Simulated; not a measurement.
Species: H3ClGeSi, SMILES `[SiH3][Ge][Cl]` (charge 0, multiplicity 3).

Give a relaxed geometry from the program with B3LYP-D3(BJ)/def2-TZVP.

This is not unique; one that fits is the end point of this relaxation (other conformers can exist; outside a Z-matrix the atoms follow the SMILES, hydrogens last).
Z-matrix (Å, degrees):
```
Si
H 1 1.4782
H 1 1.4803 2 111.39
H 1 1.4803 2 111.39 3 123.73
Ge 1 2.4376 2 104.03 4 118.14
Cl 5 2.1964 1 110.69 2 179.96
```
